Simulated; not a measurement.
`BC1=CC1` + `[AlH2][CH2][SiH3]` → `[BH2][AlH][CH2][SiH3]` + `C1=CC1`  (formal exchange of groups at a B–C bond)

Program: an electronic-structure code. Geometries: PBE0-D4/def2-TZVP. ΔE: electronic, gas phase. CCSD(T)/CBS adds triple-zeta CCSD(T) − MP2 to the extrapolated MP2 energy (def2 sets, frozen cores). This one scheme is used for every species. DFT in def2-TZVPP. HSE06 is defined as in plane-wave codes. One conformer a species, not always the lowest.

`BC1=CC1`:

Cartesian coordinates in Å:
```
B 0.552 -1.132 0.287
C -0.554 -0.586 -0.538
C -1.055 0.570 -0.780
C 0.085 0.742 0.177
H 1.617 -1.318 -0.224
H 0.306 -1.551 1.379
H -1.796 1.143 -1.302
H 1.005 1.169 -0.212
H -0.160 0.962 1.213
```

`[AlH2][CH2][SiH3]`:

```xyz
10

Al   -1.562    0.769   -0.439
C    -0.362   -0.704   -0.005
Si    1.393   -0.170    0.335
H    -2.345    1.518    0.721
H    -1.740    1.226   -1.949
H    -0.729   -1.228    0.884
H    -0.338   -1.416   -0.838
H     1.432    0.786    1.478
H     1.961    0.530   -0.852
H     2.289   -1.312    0.664
```

`[BH2][AlH][CH2][SiH3]`:

```xyz
12

B    -1.078    0.772   -2.313
Al   -1.285    0.252   -0.270
C    -0.031   -0.967    0.614
Si    1.457   -0.098    1.328
H    -0.415    1.702   -2.683
H    -1.613    0.168   -3.202
H    -2.463    0.869    0.612
H     0.331   -1.722   -0.092
H    -0.547   -1.483    1.430
H     1.033    0.973    2.273
H     2.243    0.553    0.241
H     2.368   -1.018    2.062
```

`C1=CC1`:

```xyz
7

C     0.788   -0.384   -0.033
C    -0.009    0.207   -0.852
C    -0.494    0.113    0.562
H     1.717   -0.892    0.158
H    -0.232    0.553   -1.847
H    -1.282   -0.597    0.816
H    -0.486    1.001    1.195
```

```csv
level,ΔE (kJ/mol),difference from CCSD(T)/CBS
revPBE-D4,100.1,9.3
BLYP-D4,92.8,2.0
B97M-V,109.1,18.3
PBE0-D4,93.2,2.4
r2SCANh-D4,100.7,9.9
HSE06-D4,93.5,2.7
CAM-B3LYP-D4,87.4,-3.4
revPBE,90.5,-0.3
BLYP,87.8,-3.0
r2SCANh,100.5,9.7
HSE06,92.5,1.7
LC-ωPBE,85.3,-5.5
CCSD(T)/def2-SVP,86.2,-4.6
HF/def2-TZVPP,58.5,-32.3
SCS-MP2/def2-TZVPP,94.6,3.8
MP2/def2-QZVPP,106.5,15.7
CCSD(T)/CBS,90.8,0
```

Largest T1 diagnostic among the species: 0.011.

From PBE to PBE0 (25 % exact exchange), in def2-TZVPP and without D4, ΔE moves by −5.3 kJ/mol. Leaving LDA and LC-ωPBE aside and taking each functional with its dispersion term where it has one, the values, not all of them listed here, spread over 28.5 kJ/mol, from BHLYP-D4 to B97M-V. LDA lies +18.5 kJ/mol from PBE without D4.

CCSD(T)/CBS has its own doubt, a few kJ/mol and more with outer-core shells, so smaller differences from it don't rank the levels.

Wall-clock times of runs on species here (7 to 12 atoms): revPBE-D4/def2-TZVPP single point (4 runs), 0.3 to 3.2 s each; PBE-D4/def2-TZVPP single point (4 runs), 0.35 to 3.9 s each; PBE0-D4/def2-TZVPP single point (4 runs), 0.3 to 4.3 s each; B3LYP-D4/def2-TZVPP single point (4 runs), 0.4 to 7.5 s each; PBE0-D4/def2-TZVP relaxation (4 runs), 1.4 to 26 s each; PBE0-D4/def2-TZVP vibrational analysis (4 runs), 9.5 s to 3.5 min each. They ran on 2 to 4 threads of various AMD EPYC, Arm Neoverse and Intel Xeon processors. The hosts were shared with other jobs. The program was a development build.
